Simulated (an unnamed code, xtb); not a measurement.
# CH2F3Si+: which of two structures lies lower

We compare a, a singlet given by its coordinates, with b, `FC[Si+](F)F`, a singlet. Both are isolated ions in the gas phase, relaxed with PBE-D3(BJ)/def2-SVP; the shapes shown needn't be the lowest conformers.

a (Å):

```xyz
7

C    -1.4531    0.6343    0.2932
F    -2.9789   -1.8072    1.0454
F    -2.6503    0.2566   -0.7814
F    -1.1536   -2.0783   -0.8927
Si   -1.9191   -1.1200    0.0999
H    -0.6483    1.0933   -0.3129
H    -1.9325    1.2841    1.0507
```

Close contacts (Å): C1–F3 1.65, C1–Si5 1.83, F2–Si5 1.58, F3–Si5 1.79, F4–Si5 1.58, C1–H6 1.11, C1–H7 1.11.

b (Å):

```yaml
atoms:
  - { symbol: C, position_ang: [-1.1635, 0.0338, -0.1576] }
  - { symbol: F, position_ang: [-1.7428, 0.8946, 0.6966] }
  - { symbol: F, position_ang: [1.5359, -0.2156, -1.5472] }
  - { symbol: F, position_ang: [1.2516, 1.9133, 0.0474] }
  - { symbol: Si, position_ang: [0.6076, 0.6057, -0.5628] }
  - { symbol: H, position_ang: [-1.6953, -0.0354, -1.1399] }
  - { symbol: H, position_ang: [-1.0635, -0.9996, 0.2603] }
```

Estimate which is lower in electronic energy at CCSD(T)/def2-SVP + ΔMP2/def2-TZVPP, and by roughly how much.

The CCSD(T)/def2-SVP + ΔMP2/def2-TZVPP calculation puts structure a lower, by 7.8 kcal/mol.

The same difference at several levels:

```csv
level,geometry,E(b) − E(a) (kcal/mol),departure from the last row (kcal/mol),"job, with rough time for the two"
PBE-D3(BJ)/def2-SVP,PBE-D3(BJ)/def2-SVP,+1.9,−5.9,"optimisation, 34 s"
HF/def2-SVP,PBE-D3(BJ)/def2-SVP,+4.0,−3.7,part of the CCSD(T) run
MP2/def2-SVP,PBE-D3(BJ)/def2-SVP,+5.7,−2.1,part of the CCSD(T) run
CCSD(T)/def2-SVP,PBE-D3(BJ)/def2-SVP,+5.7,−2.1,single point
CCSD(T)/def2-SVP + ΔMP2/def2-TZVPP,PBE-D3(BJ)/def2-SVP,+7.8,,"single point, 26 s"
```

None of the levels shown reverses the order. The largest departure from CCSD(T)/def2-SVP + ΔMP2/def2-TZVPP is that of PBE-D3(BJ)/def2-SVP, 5.9 kcal/mol. Levels run at GFN2-xTB geometries aren't shown. The last row adds to CCSD(T) the change of the MP2 difference between the two basis sets, here +2.1 kcal/mol.

With harmonic frequencies from PBE-D3(BJ)/def2-SVP (ideal gas, rigid rotor, one conformer each, 298.15 K, 1 atm): the zero-point term adds +0.1 kcal/mol; ΔH is +8.1 and ΔG +6.9 kcal/mol.

The correlated steps freeze 9 core orbitals. Codes used: unnamed code; the last row on 1 thread of Intel(R) Xeon(R) Platinum 8259CL CPU @ 2.50GHz (Skylake/Cascade Lake) on a shared host.

Run times: on one thread of Intel Xeon Platinum 8259CL (Skylake/Cascade Lake). The machines were shared, so the times are rough. The unnamed code was a development build.
